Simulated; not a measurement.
Two members of one family (Ln(fmdH)3), computed with an electronic-structure code in the gas phase; def2 core potentials for Tm, Yb, no spin–orbit coupling. The two geometries come from different levels. HOMO and LUMO are taken over both spins. With an open 4f shell the SCF may have ended above the lowest state. The structures are stationary points that may keep the symmetry of their start.

First: Tm(fmdH)3 (triplet, charge 0, PBE0-D4/def2-SVP geometry).

```xyz
19

Tm   -0.0093    0.0126    0.0174
N     1.4737   -1.7401   -0.3615
C     1.6316   -1.3983   -1.6262
N     0.9705   -0.3433   -2.0631
H     1.9903   -2.5588   -0.0673
H     2.2965   -1.9776   -2.2983
H     1.1227   -0.1098   -3.0358
N     0.2967    0.4299    2.2849
C     1.0584    1.4793    2.0380
N     1.2700    1.8016    0.7760
H     0.1631    0.2154    3.2646
H     1.5069    2.0689    2.8625
H     1.8631    2.6069    0.6285
N    -2.0227   -1.1514   -0.0187
C    -2.6879   -0.0841   -0.4152
N    -2.0122    1.0394   -0.5708
H    -2.5734   -1.9936    0.0801
H    -3.7785   -0.1293   -0.6143
H    -2.5595    1.8322   -0.8807
```

| level | HOMO (eV) | LUMO (eV) | gap (eV) |
| --- | --- | --- | --- |
| PBE-D4/def2-SVP | -4.48 | -4.26 | 0.21 |
| PBE-D4/def2-TZVP | -4.77 | -4.54 | 0.23 |
| r2SCAN-D4/def2-TZVP | -5.14 | -3.54 | 1.60 |
| PBE0-D4/def2-SVP | -5.95 | -0.97 | 4.97 |
| PBE0-D4/def2-TZVP | -6.17 | -1.15 | 5.03 |

Metal–donor distances: 6 × N 2.33 Å.

Second: Yb(fmdH)3 (doublet, charge 0, PBE-D4/def2-SVP geometry).

Cartesian coordinates in Å:
```
Yb 0.013 -0.164 0.088
N -0.540 -0.388 -2.190
C 0.510 0.348 -2.561
N 1.450 0.583 -1.651
H -1.253 -0.485 -2.918
H 0.588 0.766 -3.597
H 2.187 1.217 -1.969
N -0.977 -2.053 1.113
C 0.209 -2.581 1.414
N 1.297 -1.902 1.052
H -1.774 -2.600 1.444
H 0.288 -3.559 1.952
H 2.176 -2.371 1.280
N -1.620 1.513 0.501
C -0.721 2.267 1.129
N 0.433 1.696 1.474
H -2.449 2.026 0.192
H -0.919 3.347 1.345
H 1.102 2.340 1.902
```

**Question.** Estimate the same table for the second.

**Answer.** 
| level | HOMO (eV) | LUMO (eV) | gap (eV) |
| --- | --- | --- | --- |
| PBE-D4/def2-SVP | -4.60 | -4.27 | 0.33 |
| PBE-D4/def2-TZVP | -4.87 | -4.53 | 0.34 |
| r2SCAN-D4/def2-TZVP | -5.11 | -4.43 | 0.68 |
| PBE0-D4/def2-SVP | -5.87 | -2.36 | 3.51 |
| PBE0-D4/def2-TZVP | -6.08 | -2.33 | 3.75 |

Metal–donor distances: 6 × N 2.36 to 2.38 Å.

Wall-clock times with 19 atoms in the input: PBE-D4/def2-SVP single point (2 runs), 17 to 46 s each; PBE0-D4/def2-SVP single point (2 runs), 72 s to 1.8 min each; PBE-D4/def2-TZVP single point (2 runs), 39 s to 2.8 min each; PBE-D4/def2-SVP relaxation, 2.3 min; PBE0-D4/def2-TZVP single point (2 runs), 2.6 to 5.4 min each; r2SCAN-D4/def2-TZVP single point (2 runs), 5.3 to 9.3 min each; PBE0-D4/def2-SVP relaxation, 13 min. They ran on 4 threads of Arm Neoverse V1 or Intel Xeon at 2.7 GHz. Launch command: `dft run in.yaml --threads 4 --pin off --events-out ev --progress --plain --max-ram 6963MiB`. Each time covers all that its run computed. The hosts were shared, and the program was a development build.
